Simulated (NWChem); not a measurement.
Species: Ga2N2H4F4; SMILES of its parts [NH2][Ga]([F])[F].[NH2][Ga]([F])[F]

```xyz
12

Ga     0.0000     1.4243     0.0000
Ga     0.0000    -1.4243     0.0000
N      0.0000     0.0000     1.3795
H     -0.8232     0.0000     1.9842
H      0.8232     0.0000     1.9842
F      1.5183     2.2995     0.0000
F     -1.5183     2.2995     0.0000
N      0.0000     0.0000    -1.3795
H     -0.8232     0.0000    -1.9842
H      0.8232     0.0000    -1.9842
F      1.5183    -2.2995     0.0000
F     -1.5183    -2.2995     0.0000
```
Atoms are numbered in this order, from 1.

Computed with NWChem. Pople sets run with spherical d functions. STO-3G and 3-21G are far too small for this property and stand as cheap habits. Geometry: optimised at PBE0/def2-SVP. Not confirmed as a minimum by frequencies. GIAO values for the isolated, static molecule; σ is the absolute isotropic shielding, δ = σ(reference) − σ with the isolated reference molecule computed at the same levels (19F: trichlorofluoromethane, 1H: tetramethylsilane, 15N: ammonia).

| level | σ Ga1 (ppm) | δ N3 (ppm) | δ H4 (ppm) | δ F6 (ppm) |
|---|---|---|---|---|
| BHandHLYP/pcSseg-1 | 1633.8 | 27.4 | 1.57 | -196.9 |
| PBE0/pcSseg-1 | 1567.3 | 33.7 | 1.55 | -205.3 |
| LDA (Slater exchange, VWN5)/pcSseg-1 | [?] | [?] | [?] | [?] |
| Hartree-Fock/STO-3G | 1621.4 | -45.5 | 1.35 | -252.7 |
| Hartree-Fock/6-31G* | 1877.4 | 4.7 | 1.23 | -156.7 |

Fill in the missing entries.


- LDA (Slater exchange, VWN5)/pcSseg-1, σ Ga1 (ppm): 1447.5
- LDA (Slater exchange, VWN5)/pcSseg-1, δ N3 (ppm): 53.6
- LDA (Slater exchange, VWN5)/pcSseg-1, δ H4 (ppm): 1.76
- LDA (Slater exchange, VWN5)/pcSseg-1, δ F6 (ppm): -208.2
